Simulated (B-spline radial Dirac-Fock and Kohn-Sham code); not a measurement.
# Bk⁸³⁺: scattering cross sections and density moments

System: the Bk⁸³⁺ ion, configuration [Ne] 3s2 3p2.

Input of the calculation (task.json; shells as n, l, electrons):

```json
{"items": [{
  "Z": 97,
  "q": 83,
  "cfg": [[1, 0, 2], [2, 0, 2], [2, 1, 6], [3, 0, 2], [3, 1, 2]],
  "A": 247,
  "rrms": 5.8153,
  "do": ["scatter"],
  "s": [0.0, 0.05, 0.1, 0.15, 0.2, 0.25, 0.3, 0.35, 0.4, 0.45, 0.5, 0.6, 0.7, 0.8, 0.9, 1.0, 1.1, 1.2, 1.4, 1.6, 1.8, 2.0, 2.5, 3.0, 3.5, 4.0, 5.0, 6.0],
  "pz": [0, 0.1, 0.14, 0.18, 0.25, 0.34, 0.46, 0.63, 0.86, 1.2, 1.6, 2.1, 2.9, 4.0, 5.4, 7.3, 10.0, 14.0, 18.0, 25.0, 34.0],
  "hv_scatter": [1000, 2000, 20000, 30000, 50000, 200000, 500000, 1000000]
}]}
```

Launch: `python xray_run.py task.json out`

Calculated with a B-spline atomic structure program, using Dirac-Fock densities.

```
Sum of ⟨r⟩                          : 0.9297 bohr
Sum of ⟨r²⟩                         : 0.1001 bohr²
Sum of ⟨1/r⟩                        : 558.30 per bohr
Langevin diamagnetic susceptibility : -0.0793 × 10⁻⁶ cm³/mol
Lamb shielding (α²/3)Σ⟨1/r⟩         : 9910 ppm
```

Coherent scattering is the Thomson cross section weighted by f₀², without anomalous dispersion; incoherent scattering is Klein-Nishina weighted by S. The Lamb formula is the non-relativistic shielding expression. Electron correlation is left out. A dash stands where the photon energy is too low for the impulse approximation behind that column.

```csv
hν (keV),coherent (b),incoherent (b),incoherent per electron (b)
1,130.3,–,–
2,130.2,–,–
20,114.8,–,–
30,100.1,–,–
50,72.75,–,–
200,13.82,3.892,0.278
500,3.086,3.513,0.251
1000,0.8721,2.779,0.199
```

Incoherent scattering overtakes coherent scattering between 200 and 500 keV.
